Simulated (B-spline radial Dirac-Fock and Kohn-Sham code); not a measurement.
## Photoemission from Cm at Cr Kα (5414.7 eV), detector at θ = 90°, φ = 0°

System: neutral curium, configuration 1s2 2s2 2p6 3s2 3p6 3d10 4s2 4p6 4d10 4f14 5s2 5p6 5d10 5f7 6s2 6p6 6d1 7s2. Model: Dirac-Hartree-Slater photoionisation with a Latter tail; cross sections with all multipoles, angular parameters from the dipole term and its interference with E2. Program: an atomic code on a B-spline grid. Thresholds are tabulated edges, those marked * orbital energies of the model. For linearly polarised light dσ/dΩ = σ/(4π) [1 + β P₂(cos θ) + (δ + γ cos²θ) sin θ cos φ], with θ from the polarisation vector and φ the angle between the beam and the projection of the electron momentum on the plane normal to the polarisation. The dipole factor is 1 + βP₂ and the non-dipole term is the rest of the bracket. Open shells are filled statistically over j.

| subshell | threshold (eV) | σ (kb) | β | γ | δ | dipole factor | non-dipole term | dσ/dΩ (kb/sr) |
| --- | --- | --- | --- | --- | --- | --- | --- | --- |
| 3p3/2 | 4838.0 | 53.4 | 0.92 | 0.36 | 0.112 | 0.540 | +0.112 | 2.77 |
| 3d3/2 | 4224.0 | 81.5 | 0.86 | -0.34 | 0.007 | 0.571 | +0.007 | 3.75 |
| 3d5/2 | 4009.0 | 109 | 1.05 | -0.28 | 0.016 | 0.474 | +0.016 | 4.26 |
| 4s | 1684.0 | 4.88 | 1.72 | 0.55 | -0.005 | 0.142 | -0.005 | 0.0532 |
| 4p1/2 | 1498.0 | 6.32 | 1.66 | 0.12 | -0.013 | 0.172 | -0.013 | 0.0802 |
| 4p3/2 | 1207.0 | 14.9 | 1.64 | -0.05 | 0.005 | 0.180 | +0.005 | 0.218 |
| 4d3/2 | 916.0 | 14.9 | 1.39 | 0.19 | 0.059 | 0.305 | +0.059 | 0.432 |
| 4d5/2 | 862.0 | 19.9 | 1.36 | 0.29 | 0.052 | 0.318 | +0.052 | 0.587 |
| 4f5/2 | 484.0 | 6.23 | 1.03 | 0.91 | 0.202 | 0.484 | +0.202 | 0.340 |
| 4f7/2 | 470.0 | 7.61 | 1.00 | 0.94 | 0.205 | 0.502 | +0.205 | 0.428 |
| 5s | 383.0 | 1.43 | 1.74 | 0.34 | -0.006 | 0.129 | -0.006 | 0.0141 |
| 5p1/2 | 313.0 | 1.72 | 1.72 | 0.03 | -0.014 | 0.142 | -0.014 | 0.0175 |
| 5p3/2 | 229.0 | 3.74 | 1.70 | -0.05 | 0.007 | 0.149 | +0.007 | 0.0463 |
| 5d3/2 | 124.0 | 3.02 | 1.45 | 0.28 | 0.057 | 0.277 | +0.057 | 0.0802 |
| 5d5/2 | 110.0 | 3.97 | 1.39 | 0.38 | 0.051 | 0.307 | +0.051 | 0.113 |
| 5f5/2 | 12.74* | 0.353 | 1.03 | 0.94 | 0.195 | 0.483 | +0.195 | 0.0190 |
| 5f7/2 | 11.16* | 0.421 | 0.99 | 0.97 | 0.198 | 0.503 | +0.198 | 0.0235 |
| 6s | 60.11* | 0.304 | 1.75 | 0.30 | -0.006 | 0.127 | -0.006 | 0.00292 |
| 6p1/2 | 39.05* | 0.310 | 1.73 | 0.02 | -0.014 | 0.136 | -0.014 | 0.00301 |
| 6p3/2 | 26.36* | 0.595 | 1.71 | -0.05 | 0.007 | 0.143 | +0.007 | 0.00712 |
| 6d3/2 | 4.19* | 0.0195 | 1.45 | 0.29 | 0.056 | 0.273 | +0.056 | 0.000511 |
| 6d5/2 | 3.50* | 0.0222 | 1.39 | 0.39 | 0.051 | 0.305 | +0.051 | 0.000628 |
| 7s | 5.92* | 0.0287 | 1.75 | 0.29 | -0.006 | 0.126 | -0.006 | 0.000274 |

Values without a named source are computed, but for edge energies of neutral atoms, which are taken from tables.
